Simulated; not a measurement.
Species: Fr13.4+. Configuration: [Kr] 4d10 4f14 5s1.6 5p6 5d6 (fractional occupations, a model configuration).

All-electron calculation, Dirac Kohn-Sham, PBE, spin-unpolarised, spherical densities, finite nucleus; open shells fill j = l - 1/2 first; Fermi nuclear charge, rms radius 5.6951 fm. Program: a radial shooting solver on a logarithmic mesh with Libxc functionals.

Energy parts (eV):
part                       energy
total                  -660181.92
kinetic                 786140.98
electron-nucleus      -1667239.54
Hartree                 232454.39
exchange-correlation    -11537.75

Orbitals (lengths in bohr, moments of r in powers of bohr; <r^-3> diverges for s and p1/2):
orbital  occ.  eigenvalue (eV)  <r^-3>
1s1/2       2        -101345.2       -
2s1/2       2        -18720.92       -
2p1/2       2        -18039.89       -
2p3/2       4        -15130.80   28880
3s1/2       2        -4796.854       -
3p1/2       2        -4485.186       -
3p3/2       4        -3824.798    6995
3d3/2       4        -3316.866    1237
3d5/2       6        -3179.175   981.5
4s1/2       2        -1338.660       -
4p1/2       2        -1200.151       -
4p3/2       4        -1032.587    1790
4d3/2       4        -807.8837   292.8
4d5/2       6        -776.6080   226.6
4f5/2       6        -482.7215   53.60
4f7/2       8        -474.9889   50.52
5s1/2     1.6        -446.0197       -
5p1/2       2        -393.5471       -
5p3/2       4        -354.2956   423.3
5d3/2       4        -274.8266   59.82
5d5/2       2        -268.4838   46.49

The highest occupied level is 5d5/2 at -268.48 eV. Summed over all electrons, <r^2> = 17.23 bohr^2, which gives a Langevin (diamagnetic) susceptibility term of -13.6 x 10^-6 cm^3/mol. The electron density at the nucleus is 4.084e+06 e/bohr^3.

Timing: the calculation behind this took 0.2 s of wall time on one thread (processor not recorded).
